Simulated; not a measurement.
Species: Md39+. Configuration: [Kr] 4d10 4f14 5s2. All-electron calculation, Dirac Kohn-Sham, exchange-only PBE, spin-unpolarised, spherical densities, finite nucleus; Fermi nuclear charge, rms radius 5.89 fm (estimated from 0.836 A^(1/3) + 0.57 fm). Program: a radial shooting solver on a logarithmic mesh with Libxc functionals.

Normalised radial functions P(r) = r R(r) (large component), r in bohr:

r,4d3/2,4f7/2
0.0006419,0.0001,0.0000
0.0008291,0.0002,0.0000
0.001071,0.0003,0.0000
0.001384,0.0006,0.0000
0.001787,0.0010,0.0000
0.002309,0.0017,0.0000
0.002982,0.0030,0.0000
0.003852,0.0054,0.0000
0.004976,0.0096,0.0000
0.006428,0.0172,0.0001
0.008303,0.0310,0.0003
0.01073,0.0555,0.0008
0.01385,0.0984,0.0020
0.0179,0.1710,0.0049
0.02312,0.2885,0.0119
0.02986,0.4659,0.0279
0.03858,0.7080,0.0630
0.04983,0.9885,0.1350
0.06437,1.2223,0.2719
0.08315,1.2532,0.5072
0.1074,0.8973,0.8618
0.1387,0.0783,1.3080
0.1792,-1.0033,1.7354
0.2315,-1.8639,1.9635
0.2991,-2.0462,1.8399
0.3863,-1.5363,1.3774
0.499,-0.7844,0.7809
0.6446,-0.2548,0.3091
0.8327,-0.0471,0.0764
1.076,-0.0042,0.0101
1.389,-0.0001,0.0006

4d3/2: eigenvalue -2334.5 eV, 1 radial node at r = 0.141 bohr, <r> = 0.297 bohr, 90 % of the charge inside 0.437 bohr. 4f7/2: eigenvalue -1845.3 eV, 0 radial nodes, <r> = 0.290 bohr, 90 % of the charge inside 0.439 bohr.

Cost: the run behind this took 0.15 s (wall time) on one thread (processor not recorded).
